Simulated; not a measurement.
ClH$_{5}$NSi$_{2}$ (`N[Si]([SiH3])Cl`) radical. Total charge 0; spin multiplicity 2.

```xyz
9

N     0.127    1.703   -0.617
Si   -0.736    0.218   -0.686
Si    0.423   -1.445    0.514
Cl   -2.549    0.613    0.244
H    -0.366    2.582   -0.673
H     1.056    1.769   -1.003
H     0.573   -1.127    1.960
H    -0.303   -2.732    0.357
H     1.775   -1.580   -0.096
```

Task: List the harmonic frequencies (cm⁻¹, unscaled) at PBE0-D4/def2-TZVP. (Estimate.)

Result: The calculation gave: 92, 106, 148, 174, 255, 370, 387, 490, 510, 533, 802, 842, 874, 930, 933, 1567, 2203, 2216, 2234, 3588, 3690.

Task: Is this a minimum?

Result: Yes, all 21 modes are real.

Task: Give the ideal-gas thermochemistry at 298.15 K and 1 bar (rigid rotor, harmonic oscillator; point group C1, symmetry number 1).

Result: Zero-point energy 137.2 kJ/mol; H(298) − E = 159.8 kJ/mol; entropy 366.0 J/(mol·K), of which translation 167.6, rotation 115.2, vibration 77.5, electronic 5.8; G(298) − E = 50.7 kJ/mol. Modes under 100 cm⁻¹ are hindered rotations or soft bends, so the harmonic entropy is rough.

Task: And at 400, 500, 600, 800 and 1000 K?

Result: 
```csv
T (K),H − E (kJ/mol),S (J/mol/K),G − E (kJ/mol)
400,172.1,401.2,11.6
500,185.4,431.0,-30.1
600,199.7,457.1,-74.5
800,230.7,501.5,-170.5
1000,263.9,538.5,-274.6
```

Wall-clock times of runs on this molecule (9 atoms): PBE0-D4/def2-TZVP relaxation, 23 s; PBE0-D4/def2-TZVP vibrational analysis, 67 s. They ran on 4 threads of Intel Xeon 6975P-C. The hosts were shared, so the times are rough. The program was a development build.
